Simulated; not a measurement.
An input meant for (HCd-mu-F)2 (Cd2H2F2) (charge 0, singlet; scaled by 0.92).

```yaml
crystal:
  periodic: [false, false, false]
  atoms:
    - {symbol: Cd, position_ang: [-0.101048, -1.538255, 0.206529]}
    - {symbol: H, position_ang: [-0.202098, -3.045085, 0.412914]}
    - {symbol: F, position_ang: [-1.055336, -0.005460, -0.556935]}
    - {symbol: Cd, position_ang: [0.101551, 1.538153, -0.207022]}
    - {symbol: H, position_ang: [0.198357, 3.046175, -0.406629]}
    - {symbol: F, position_ang: [1.058583, 0.004463, 0.551133]}
basis:
  gaussian: {orbitals: def2-mTZVP}
magnetization: {spin_polarized: true, initial_magnetization: 4}
hamiltonian: {xc: {name: HSE06}, dispersion: d4}
scf: {omitted_lower_state_checks: [starts]}
output: {forces: true}
```

```sh
$ dft run in.yaml --threads 4 --pin off --events-out ev --progress --plain --max-ram 3916MiB
```

It prints (some lines left out):

```
Functional definition: HSE06
1124 factors; integrals over basis functions are off by at most 4.5e-4 eV
85 factors; integrals over basis functions are off by at most 9.2e-7 eV
mean field evaluation 1: about -14573.6253 eV, gradient 4.5e1 eV
mean field evaluation 2: about -14510.7041 eV, gradient 1.3e2 eV
mean field evaluation 4: about -14579.6159 eV, gradient 7.3e0 eV
mean field evaluation 8: about -14580.3298 eV, gradient 3.9e-1 eV
mean field evaluation 16: about -14580.3311 eV, gradient 2.3e-3 eV
mean field -14580.33111976 eV, -535.8172857476 hartree, gradient 8.9e-6 eV, S^2 6.006250; 0 other end points of the search recorded, 0 dependent functions left out
reference -14580.33117365 eV, -535.8172877282 hartree; 32, 28 occupied and 78, 82 virtual orbitals, 1124 factors
Total energy: -14580.44340943 eV, -535.8214123170 hartree
Atom 0 at    -0.101048    -1.538255     0.206529 Å, force     0.038927     0.526195    -0.075590 eV/Å
Atom 1 at    -0.202098    -3.045085     0.412914 Å, force    -0.312489    -4.641106     0.637913 eV/Å
Atom 2 at    -1.055336    -0.005460    -0.556935 Å, force    -4.405184    -0.019305    -2.320943 eV/Å
Atom 3 at     0.101551     1.538153    -0.207022 Å, force    -0.031757    -0.527315     0.070867 eV/Å
Atom 4 at     0.198357     3.046175    -0.406629 Å, force     0.296669     4.645224    -0.615005 eV/Å
Atom 5 at     1.058583     0.004463     0.551133 Å, force     4.413833     0.016307     2.302758 eV/Å
Dipole moment:    -0.001289     0.000314     0.001682 e Å
Checks for a lower state left out: starts
```

Problem. Something in this input is off. What?

Solution. The spin is set far too high (4 unpaired electrons typed, 0 in the singlet as meant). The calculation finished and met its thresholds. The result belongs to that input, not to the species as meant.

The calculation behind this (6 atoms in its input) took 7 s (wall time) on 4 threads of Arm Neoverse V1. The host was shared, and the program was a development build.
